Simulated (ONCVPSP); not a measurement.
Pseudopotential generation for gold: ONCV, PBE, scalar-relativistic.

- Element: Au
- Generator: ONCVPSP 4.0.1
- Type: optimised norm-conserving Vanderbilt (ONCV)
- Functional: PBE
- Relativity: scalar-relativistic
- Frozen core: [Xe] 4f14
- Valence charge: 11
- Reference configuration: 5d10 6s1
- Partial waves: 6s: rc 1.80 bohr, ncon 5, nbas 9, qcut 3.1 1/bohr, 2 projectors, debl 2.6 Ha; p scattering state at 0.15 Ha: rc 1.60 bohr, ncon 4, nbas 7, qcut 5.8 1/bohr, 2 projectors, debl 1.5 Ha; 5d: rc 1.50 bohr, ncon 4, nbas 7, qcut 6.1 1/bohr, 2 projectors, debl 1.9 Ha
- Local potential: polynomial inside 1.40 bohr (lpopt 4, dvloc0 1 Ha)
- Core correction: none

All-electron outer shells of the reference configuration (PBE, scalar-relativistic, ld1.x):

| shell | level (eV) | outermost node (bohr) | outermost maximum (bohr) |
| --- | --- | --- | --- |
| 5p | -59.78 | 0.52 | 0.96 |
| 5d | -6.88 | 0.56 | 1.21 |
| 6s | -5.76 | 1.11 | 2.32 |

Does this generation succeed?

No. ONCVPSP 4.0.1 stopped with "optimize: ERROR ps0norm > uunorm, code will stop": the continuity conditions at rc already need more norm inside rc than the all-electron wave has, so norm conservation cannot be met. It happened in the s channel.

The ONCVPSP run behind this lasted 0.55 s of wall time on one thread (processor not recorded). Launch command: `oncvpsp.x < Au.dat > Au.out`.
